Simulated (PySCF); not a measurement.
Ligand exchange on a metal centre used in film growth or etching (MOX3, M = Nb). Isolated molecules, 0 K electronic values unless said otherwise. One relaxed conformer stands for each flexible species; it need not be the lowest.

The LUMO from two functionals at the same geometries (TPSS-D3(BJ)/def2-SVP), both in PySCF: PBE-D3(BJ)/def2-TZVP and TPSSh-D3(BJ)/def2-TZVP. 

```json
[
 {"species": "X = F", "PBE-D3(BJ)/def2-TZVP (eV)": "-3.30", "TPSSh-D3(BJ)/def2-TZVP (eV)": "-2.91"},
 {"species": "X = OH ([Nb(=O)(OH)3])", "PBE-D3(BJ)/def2-TZVP (eV)": "-1.76", "TPSSh-D3(BJ)/def2-TZVP (eV)": "-1.35"},
 {"species": "X = OCH3 ([Nb(=O)(OCH3)3])", "PBE-D3(BJ)/def2-TZVP (eV)": "-1.31", "TPSSh-D3(BJ)/def2-TZVP (eV)": "-0.90"},
 {"species": "X = H", "PBE-D3(BJ)/def2-TZVP (eV)": "-3.74", "TPSSh-D3(BJ)/def2-TZVP (eV)": "-3.25"}
]
```

Over these rows, drawn at random from the members with no instability flagged (it was tested for open shells, ions and some series alone), PBE minus TPSSh-D3(BJ): mean -0.42 eV, from -0.49 eV to -0.39 eV.
